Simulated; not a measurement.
```yaml
crystal:
  periodic: [true, true, true]
  atoms:
    - {symbol: C, position_ang: [-1.353233, -0.858157, 1.165022]}
    - {symbol: Al, position_ang: [-0.070365, -1.116866, -0.316818]}
    - {symbol: Cl, position_ang: [1.737048, -2.097893, 0.079032]}
    - {symbol: Cl, position_ang: [-0.746368, -1.053809, -2.507083]}
    - {symbol: As, position_ang: [1.117657, 1.320879, -0.528866]}
    - {symbol: H, position_ang: [-0.692731, -0.347418, 1.940436]}
    - {symbol: H, position_ang: [-2.127057, -0.115358, 0.981615]}
    - {symbol: H, position_ang: [-1.751711, -1.859709, 1.414480]}
    - {symbol: H, position_ang: [0.622636, 2.518493, 0.252624]}
    - {symbol: H, position_ang: [2.596546, 1.384860, -0.408795]}
    - {symbol: H, position_ang: [0.902285, 2.021899, -1.893284]}
basis:
  gaussian: {orbitals: pcseg-2}
hamiltonian: {xc: {name: B97M-V}}
output: {forces: true}
```

```sh
$ dft run in.yaml --threads 4 --pin off --events-out ev --progress --plain --max-ram 11315MiB
```

Output, abridged:

```
Error: YAML parse error: error: line 2 column 3: crystal: missing field `lattice` (a structure is typed as `lattice` and `atoms`, a molecule's as `atoms` in Å alone, or read from a run's directory, `checkpoint`)
 --> <input>:2:3
1 | crystal:
2 |   periodic: [true, true, true]
3 |   atoms:
4 |     - {symbol: C, position_ang: [-1.353233, -0.858157, 1.165022]}
```

Problem. Something in this input is off. What?

Solution. The molecule is marked periodic without a cell. The program refused the input.
